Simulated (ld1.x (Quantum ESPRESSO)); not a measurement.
## Cs: excitation energies, all-electron against TM semilocal

```json
{
  "Element": "caesium (Cs)",
  "Generator": "ld1.x (Quantum ESPRESSO) 7.5",
  "Type": "norm-conserving Troullier–Martins (semilocal form)",
  "Functional": "LDA (PZ)",
  "Relativity": "scalar-relativistic",
  "Frozen core": "[Xe]",
  "Valence charge": "1",
  "Reference configuration": "5d1 6s0 6p0",
  "Partial waves": "6s (bound, empty): rc 4.20 bohr; 6p (bound, empty): rc 3.65 bohr; 5d (bound): rc 4.05 bohr",
  "Local potential": "the d channel",
  "Core correction": "a·sin(br)/r model core inside 1.65 bohr"
}
```

Energies are relative to the spin-unpolarised reference configuration 5d1 6s0 6p0; without spin polarisation the order of configurations can differ from experiment. Spin-polarised rows fill each open shell by Hund’s rule, majority spin first. Not all tests gave a result: 1 of 6 tests not solved or not reliable. Left out of the table: 5d0 6s0 6p1 (solver errors, printed error -556 meV). The frozen-core shift is the all-electron ΔE with the core orbitals held at their reference shape minus the fully relaxed ΔE.

```tsv
valence configuration	charge	ΔE all-electron (eV)	error AE − PS (meV)	frozen-core shift (meV)
5d0 6s1 6p0	0	-1.721	-5.3	+0.1
5d0 6s0.5 6p0	+0.5	-0.167	-7.4	+7.4
5d0.5 6s0.5 6p0	0	-0.854	-1.1	-0.3
5d1 6s0 6p0 (spin-polarised)	0	-0.068	-1.0	+0.9
5d0 6s1 6p0 (spin-polarised)	0	-1.829	-6.2	+1.5
```

Levels in the configuration 5d0 6s1 6p0 (spin-polarised):

| level | all-electron (eV) | pseudo (eV) |
| --- | --- | --- |
| 6s up | -2.385 | -2.382 |

A variational frozen-core shift is positive and of second order in the change. This column holds negative values, so the frozen-core run of ld1.x carries numerical noise or an error of first order here, and the column gives no more than the rough size of the effect.

Timing: the run behind this took 2.2 s of wall time on one thread (processor not recorded).
